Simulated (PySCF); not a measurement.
**`C[S][Ti]([S]C)([S]C)[S]C`, C₄H₁₂S₄Ti**

Geometry (Å), atoms numbered from 1 in this order:
```xyz
21

Ti    0.0139    0.0042   -0.0142
S    -0.1237   -0.0189    2.2605
C     1.0501   -1.4176    2.3654
H     0.6748   -2.2525    1.7629
H     1.1146   -1.7143    3.4112
H     2.0323   -1.0887    2.0112
S     2.1939    0.2057   -0.6515
C     1.7517   -0.0110   -2.4128
H     1.3454   -1.0167   -2.5601
H     2.6632    0.1082   -2.9970
H     1.0219    0.7541   -2.7000
S    -1.1563    1.7702   -0.8542
C    -0.2853    2.9304    0.2608
H    -0.6372    2.7724    1.2845
H    -0.5278    3.9422   -0.0619
H     0.7968    2.7635    0.1878
S    -0.8566   -1.9466   -0.8088
C    -2.5259   -1.5034   -0.2054
H    -2.4716   -1.2462    0.8590
H    -3.1673   -2.3727   -0.3446
H    -2.9067   -0.6623   -0.7927
```

Computed, not measured: PySCF 2.14.0, GIAO PBE/def2-SVP (def2-TZVP on Ti) magnetisability, rotational g tensor and spin-rotation constants, non-relativistic, gas phase. Geometry: GFN2-xTB.

(1) What are the magnetisability and the molar susceptibility?

(2) Split it along the inertial axes a, b, c into diamagnetic and paramagnetic parts about the centre of mass, with the quadrupole moment.

(3) And the rotational g tensor?

Results:

(1) Isotropic -1041 × 10⁻³⁰ J/T², or -62.7 × 10⁻⁶ cm³/mol; principal values -1118, -1003, -1001 × 10⁻³⁰ J/T², anisotropy 116 × 10⁻³⁰ J/T² (root of half the summed squared differences of the principal values). The susceptibility is in cgs units.

(2) 
| axis | χ (10⁻⁶ cm³/mol) | diamagnetic (10⁻⁶ cm³/mol) | paramagnetic (10⁻⁶ cm³/mol) | summed x² of all electrons (Å²) | quadrupole Θ (D Å) |
| --- | --- | --- | --- | --- | --- |
| a | -67.3 | -1932.6 | 1865.4 | 282.3 | +5.25 |
| b | -60.4 | -2159.3 | 2098.9 | 228.9 | -2.37 |
| c | -60.3 | -2168.9 | 2108.6 | 226.6 | -2.88 |

Anisotropies 2χaa − χbb − χcc = -13.9 and 2χbb − χaa − χcc = +6.8 × 10⁻⁶ cm³/mol. Θ is traceless in Buckingham's convention.

(3) 
```csv
axis,rotational constant (GHz),g,nuclear part,electronic part
a,0.6716,-0.0328,0.5557,-0.5885
b,0.5992,-0.0300,0.5609,-0.5909
c,0.5967,-0.0298,0.5613,-0.5911
```
Asymmetric top; isotopes 12C, 1H, 32S, 48Ti; no vibrational averaging.

Time and hardware: the PySCF run behind this (21 atoms in its input) took 6.4 min (wall time) on one thread of Intel Xeon at 2.5 GHz, with a peak memory of 1.4 GiB. The host was shared with other jobs.
